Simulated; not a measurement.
Vertical ionisation energy (eV) of eight silicon and germanium compounds: PBE beside CAM-B3LYP, computed with an electronic-structure code for isolated molecules in the bases named; differences from unrounded values. The eight are the first of their class met in an unordered collection, after screening for sound electronic states; none was chosen by its value. Functionals give these values as differences of separate SCF runs (ΔSCF), EOM-CCSD as a root; each molecule has one DFT geometry for both levels.

| molecule | basis | CAM-B3LYP | PBE | difference |
|---|---|---|---|---|
| C₄H₇ClSi, SMILES C=C=C(C)[SiH2]Cl | def2-SVPD | 9.63 | … | … |
| [(E)-2-silylethenyl]silane (C2H8Si2), SMILES C(/[SiH3])=C\[SiH3] | def2-SVPD | 10.03 | … | … |
| Se(SH)(OSiH3) (H4OSSeSi), SMILES [SiH3]O[Se]S | def2-SVPD | 9.18 | 8.85 | -0.32 |
| C₃H₁₂Si₂, SMILES [SiH3]CCC[SiH3] | def2-SVPD | 10.50 | 9.76 | -0.73 |
| 1,3-disilylpropan-2-ylsilane (C3H14Si3), SMILES [SiH3]CC([SiH3])C[SiH3] | def2-SVPD | 9.72 | 9.19 | -0.54 |
| C2H12N2Si2, SMILES C[Si@H](CN)N[SiH3] | def2-SVPD | 8.98 | … | … |
| CH7ClOSi3, SMILES O1C[SiH2][SiH2][Si@@H]1Cl | def2-SVPD | 9.40 | 8.91 | -0.49 |
| CH10OSi4, SMILES [SiH2]1OC[SiH2][Si@H]1[SiH3] | def2-SVPD | 9.07 | 8.61 | -0.46 |

Q: Complete the blanks. (Estimate from the structure and the level; the computed values follow.)

A: 
- C₄H₇ClSi, SMILES C=C=C(C)[SiH2]Cl, PBE: 9.23
- C₄H₇ClSi, SMILES C=C=C(C)[SiH2]Cl, difference: -0.40
- [(E)-2-silylethenyl]silane (C2H8Si2), SMILES C(/[SiH3])=C\[SiH3], PBE: 9.66
- [(E)-2-silylethenyl]silane (C2H8Si2), SMILES C(/[SiH3])=C\[SiH3], difference: -0.38
- C2H12N2Si2, SMILES C[Si@H](CN)N[SiH3], PBE: 8.18
- C2H12N2Si2, SMILES C[Si@H](CN)N[SiH3], difference: -0.80

PBE lies below CAM-B3LYP in 8 and above it in 0 of the eight; the mean signed difference is -0.52 and the largest -0.80 eV.
